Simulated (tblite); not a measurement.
Species: C5H7OS2 (doublet state).
Atom-mapped SMILES: `[CH2:1][S@@:2](=[O:3])[C@@H:4]1[CH2:5][CH:6]=[CH:7][S:8]1` (hydrogens: H9, H10 on C1; H11 on C4; H12, H13 on C5; H14 on C6; H15 on C7)

Structure used (GFN2-xTB), in Å, numbered top down from 1:
```xyz
15
C5H7OS2 angstrom
C     -2.8355   -0.2657   -0.2714
S     -1.3722   -0.4790    0.5593
O     -1.1213   -1.9142    0.7055
C     -0.0863    0.0476   -0.8926
C      1.2142   -0.6335   -0.5379
C      2.0345    0.3699    0.2037
C      1.6010    1.6208    0.1273
S      0.1367    1.8156   -0.8186
H     -3.2285    0.7310   -0.3122
H     -3.4955   -1.1015   -0.3930
H     -0.5593   -0.2647   -1.8165
H      1.0034   -1.5240    0.0652
H      1.7453   -0.9698   -1.4356
H      2.9204    0.0725    0.7368
H      2.0387    2.5030    0.5525
```

Computed geometry: GFN2-xTB, gas phase. This method treats the open shell by occupation alone, without spin polarisation.

Masses are those of the commonest isotopes; rigid-rotor values at the optimised geometry. The values belong to one conformer with, in the numbering `[CH2:1][S@@:2](=[O:3])[C@@H:4]1[CH2:5][CH:6]=[CH:7][S:8]1`, H–C1–S2–O3 170° and 13°, C1–S2–C4–C5 -156°, S2–C4–C5–C6 -96°, C4–C5–C6–C7 -14°, C6–C7–S8–C4 10°, S2–C4–S8–C7 97°.

What are A, B and C (MHz)?

Ia = 188.60, Ib = 431.25, Ic = 547.87 u·Å²; 505379 MHz·u·Å²/I gives A = 2680, B = 1172, C = 922.4 MHz.

Classify the top.

An asymmetric top. Ray's parameter κ = (2B − A − C)/(A − C) = -0.716; −1 is the prolate and +1 the oblate limit.

What does the inertial defect say?

Not planar: Δ = Ic − Ia − Ib = -71.98 u·Å². For a rigid frame Δ = −2 Σ m c², so Σ m c² = 35.99 u·Å² lies off the ab plane: 8.86 from hydrogen and 27.13 from heavier atoms. The atom farthest from that plane is 1.74 Å away.

Give the other two planar moments, Paa and Pbb, and the rms extents of the mass along the axes.

Paa = Σ m a² = (Ib + Ic − Ia)/2 = 395.26 and Pbb = Σ m b² = (Ia + Ic − Ib)/2 = 152.61 u·Å². With the mass M = 146.99 u, the rms extents √(P/M) along a, b and c are 1.64, 1.02, 0.49 Å.

Where do the levels up to J = 5 lie, in MHz?

Above 0(0,0):
J = 1: 1(0,1) 2094, 1(1,1) 3602, 1(1,0) 3852
J = 2: 2(0,2) 6255, 2(1,2) 7541, 2(1,1) 8290, 2(2,1) 12813, 2(2,0) 12842
J = 3: 3(0,3) 12426, 3(1,3) 13433, 3(1,2) 14928, 3(2,2) 19096, 3(2,1) 19236, 3(3,1) 27276, 3(3,0) 27278
J = 4: 4(0,4) 20539, 4(1,4) 21261, 4(1,3) 23741, 4(2,3) 27451, 4(2,2) 27856, 4(3,2) 35704, 4(3,1) 35718, 4(4,1) 47086, 4(4,0) 47086
J = 5: 5(0,5) 30527, 5(1,5) 31004, 5(1,4) 34689, 5(2,4) 37860, 5(2,3) 38747, 5(3,3) 46254, 5(3,2) 46310, 5(4,2) 57621, 5(4,1) 57622, 5(5,1) 72255, 5(5,0) 72255
Those of J = 1 are B + C, A + C and A + B.

Estimate the classical rotational partition function at 50 K, 200 K and 500 K.

Point group C1, symmetry number σ = 1; q = (√π/σ)·√((kT/h)³/(ABC)), k/h = 20836.6 MHz/K: 35000 at 50 K, 280000 at 200 K, 1110000 at 500 K.

For this open shell read J as N, the rotation without spin; fine and hyperfine splittings come on top. Its GFN2-xTB frequencies are all real (lowest 31 cm⁻¹). These are rigid-rotor constants of the computed structure; measured ground-state constants (B0) also hold zero-point vibration.

The run took 0.78 s wall on an Arm Neoverse V2 with one thread, shared host with 32 logical CPUs at a one-minute load of 36. These figures are those of the optimisation.
